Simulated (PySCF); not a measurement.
Precursor series Zr Cl-Br. Gas-phase values, no solvent.

The dipole moment from two functionals at the same geometries (TPSS-D3(BJ)/def2-SVP), both in PySCF: PBE-D3(BJ)/def2-TZVP and TPSSh-D3(BJ)/def2-TZVP. 

```tsv
species	PBE-D3(BJ)/def2-TZVP (D)
0 of 4 Cl replaced by Br ([Zr(Cl)4])	0.00
3 of 4 Cl replaced by Br ([Zr(Cl)(Br)3])	0.20
4 of 4 Cl replaced by Br ([Zr(Br)4])	0.00
```

Problem. [Zr(Cl)4] and [Zr(Br)4] are regular tetrahedra, with no dipole by symmetry under any functional. What does TPSSh-D3(BJ)/def2-TZVP give for [Zr(Cl)(Br)3]?

Solution. 
- 3 of 4 Cl replaced by Br ([Zr(Cl)(Br)3]): 0.19 D
PBE-D3(BJ) lies 0.01 D above TPSSh-D3(BJ) for this molecule.
